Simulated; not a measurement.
The numbers below are computed, except where a source is named.
Np4+, configuration [Rn] 5f3. Code: a radial shooting solver on a logarithmic mesh with Libxc functionals. Model: Dirac Kohn-Sham, PBEsol, spin-unpolarised, spherical densities, finite nucleus; open shells are shared between the two j in proportion to 2j + 1; Fermi nuclear charge, rms radius 5.7436 fm.

Spin-orbit splittings of the eigenvalues, e(l+1/2) - e(l-1/2), with zeta = 2 splitting/(2l+1) and mean radii in bohr:

shell  occ.  splitting (eV)  zeta (eV)  <r> j=l-1/2  <r> j=l+1/2
2p        6            4036       2691      0.04495      0.05531
3p        6           932.6      621.7       0.1359       0.1546
3d       10           188.2      75.28       0.1332       0.1387
4p        6           244.6      163.1       0.3126       0.3494
4d       10           44.86      17.94       0.3457       0.3566
4f       14           11.80      3.373       0.3448       0.3502
5p        6           58.93      39.29       0.6783       0.7571
5d       10           8.820      3.528       0.8436       0.8711
5f        3           1.106     0.3160        1.263        1.289
6p        6           10.68      7.123        1.554        1.749

The run behind this took 0.21 s on one thread (processor not recorded).
